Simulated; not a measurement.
The numbers below are computed, except where a source is named.
At, 85 electrons, occupied as [Hg] 6p5.

Level of theory: Dirac Kohn-Sham, PBE, spin-unpolarised, spherical densities, point nucleus; open shells fill j = l - 1/2 first (a radial shooting solver on a logarithmic mesh with Libxc functionals).

Energy parts (eV):
part                       energy
total                  -623893.81
kinetic                 736939.05
electron-nucleus      -1587897.19
Hartree                 238376.66
exchange-correlation    -11312.32

Orbitals (lengths in bohr, moments of r in powers of bohr; r(90%) holds 90 % of the orbital's charge):
orbital  occ.  eigenvalue (eV)   <1/r>  r(90%)       <r^4>      <r^2>
1s1/2       2        -95757.96   107.4  0.0281   2.949e-07  0.0003248
2s1/2       2        -17342.38   26.72   0.100  0.00004160   0.004850
2p1/2       2        -16673.95   26.64  0.0872  0.00002434   0.003395
2p3/2       4        -14073.19   20.80  0.0995  0.00004102   0.004571
3s1/2       2        -4230.208   9.780   0.244    0.001493    0.03139
3p1/2       2        -3928.279   9.682   0.235    0.001286    0.02843
3p3/2       4        -3341.959   8.149   0.259    0.001886    0.03470
3d3/2       4        -2852.075   8.051   0.233    0.001222    0.02633
3d5/2       6        -2728.835   7.719   0.240    0.001368    0.02801
4s1/2       2        -995.8860   4.167   0.520     0.03192     0.1489
4p1/2       2        -863.5387   4.054   0.527     0.03331     0.1503
4p3/2       4        -717.1231   3.526   0.576     0.04774     0.1803
4d3/2       4        -503.0992   3.334   0.595     0.05337     0.1847
4d5/2       6        -475.8077   3.218   0.611     0.05925     0.1948
4f5/2       6        -196.9441   2.905   0.653     0.07889     0.2045
4f7/2       8        -190.4510   2.861   0.662     0.08335     0.2102
5s1/2       2        -185.4422   1.770    1.12      0.6928     0.6975
5p1/2       2        -138.2222   1.651    1.20      0.8978     0.7845
5p3/2       4        -108.4164   1.458    1.32       1.334     0.9540
5d3/2       4         -41.4375   1.196    1.64       3.163      1.398
5d5/2       6         -37.5284   1.152    1.70       3.645      1.495
6s1/2       2         -19.0573  0.6634    2.85       28.64      4.337
6p1/2       2          -8.7074  0.5414    3.55       70.10      6.510
6p3/2       3          -5.7710  0.4605    4.17       133.7      8.856

The highest occupied level is 6p3/2 at -5.771 eV. Summed over all electrons, <r^2> = 76.31 bohr^2, which gives a Langevin (diamagnetic) susceptibility term of -60.4 x 10^-6 cm^3/mol.

Cost: the run behind this needed 0.16 s of wall time on one thread (processor not recorded).
